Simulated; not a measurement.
Ideal-gas functions of C$_{2}$H$_{3}$InS (`C1=[CH][InH][S]1`) at 800 K and 1 bar, from a frequency run at PBE0-D4/def2-TZVP.

Molar mass 173.93 g/mol, point group Cs (symmetry number 1), electronic degeneracy 1, moments of inertia 75.463, 196.622, 272.085 u Å². Harmonic wavenumbers (cm⁻¹, unscaled): 229, 259, 384, 453, 456, 653, 689, 745, 948, 1048, 1240, 1535, 1870, 3129, 3210.

Use S(trans) = R[1.5 ln M + 2.5 ln T − 1.1517]; rotational temperatures θ = 24.2544 K / I; S(rot) = R[ln(√π/σ · √(T³/θAθBθC)) + 1.5]; for each mode x = 1.438777 ν̃/T, S = R[x/(eˣ − 1) − ln(1 − e⁻ˣ)] and H = RT x/(eˣ − 1); 1 cm⁻¹ = 0.0119627 kJ/mol; R = 8.31446 J/(mol·K).

**Question.** By hand: the entropy, in J/(mol·K).

**Answer.** Translation 193.7. Rotation: θ = 0.3214, 0.1234, 0.0891 K, giving 124.1. Vibration, mode by mode: 15.75, 14.74, 11.56, 10.24, 10.19, 7.44, 7.04, 6.48, 4.82, 4.18, 3.18, 2.09, 1.30, 0.20, 0.18, in all 99.4. Electronic 0.0. Sum 417.2 J/(mol·K).

**Question.** By hand: H − E and G − E in kJ/mol, counted from the electronic energy.

**Answer.** Zero-point energy ½ × 16848 × 0.0119627 = 100.8; thermal vibration 42.7; translation, rotation and pV give 4 RT = 26.6. H − E = 170.1 kJ/mol, and G − E = 170.1 − 800 × 417.2/1000 = -163.7 kJ/mol.

Vibration gives 24 % of the entropy.

Wall-clock times of runs on this molecule (7 atoms): PBE0-D4/def2-TZVP relaxation, 40 s; PBE0-D4/def2-TZVP vibrational analysis, 2.5 min. They ran on 2 threads of Arm Neoverse V1. The hosts were shared, so the times are rough. The program was a development build.
